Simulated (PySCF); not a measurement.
Bonds (- single, = double, # triple, : aromatic): C1-N2 1.443 Å, N2-Si3 1.727 Å, Si3-S4 2.139 Å, S4-C5 1.823 Å. C1 carries H6, H7, H8; N2 carries H9; Si3 carries H10, H11; C5 carries H12, H13, H14.

Geometry: PBE0-D3(BJ)/def2-SVP; GIAO shifts from PySCF 2.14.0 with density-fitted response routines, gas phase, non-relativistic, averaged over equivalent atoms.

At PBE0/6-31G* (96 basis functions, 17 s wall time on 1 thread of an Arm Neoverse N1, shared host):
| atoms | δ (ppm) |
| --- | --- |
| C1 | 31.4 |
| C5 | 10.9 |
| N2 | 9.7 |
| Si3 | 8.6 |
| S4 | -155.7 |
| H10/H11 | 5.28 |
| H6/H7/H8 | 2.56 |
| H12/H13/H14 | 1.86 |
| H9 | -0.82 |

Chemical shifts δ = σref − σ; $^{13}$C (σ = 194.14 ppm), $^{29}$Si (σ = 418.09 ppm), $^{1}$H (σ = 31.96 ppm) vs TMS; $^{15}$N (σ = 259.38 ppm) against NH3; $^{33}$S (σ = 545.91 ppm) against CS2, all at this level.

Q: Predict the values at wB97X-D/pcSseg-1 on the same geometry.

A: 
```
      atoms  δ at wB97X-D/pcSseg-1  change
         C1                   32.6    +1.2
         C5                   11.5    +0.6
         N2                   17.6    +7.9
        Si3                  -13.4   -22.0
         S4                 -179.5   -23.8
    H10/H11                   4.96   -0.32
   H6/H7/H8                   2.67   +0.11
H12/H13/H14                   1.90   +0.04
         H9                  -0.58   +0.24
```

Chemical shifts δ = σref − σ; $^{13}$C (σ = 184.54 ppm), $^{29}$Si (σ = 352.93 ppm), $^{1}$H (σ = 31.38 ppm) against TMS; $^{15}$N (σ = 263.98 ppm) vs NH3; $^{33}$S (σ = 493.71 ppm) against CS2, all at this level.

The largest change is at S4 (sulfur bonded to C, Si). Cost: 144 basis functions, 15 s wall time on 1 thread of an Arm Neoverse V1, shared host.

Experimental scales use liquid or dissolved standards, which lie at an offset from isolated NH3 (liquid NH3: subtract about 20 ppm).
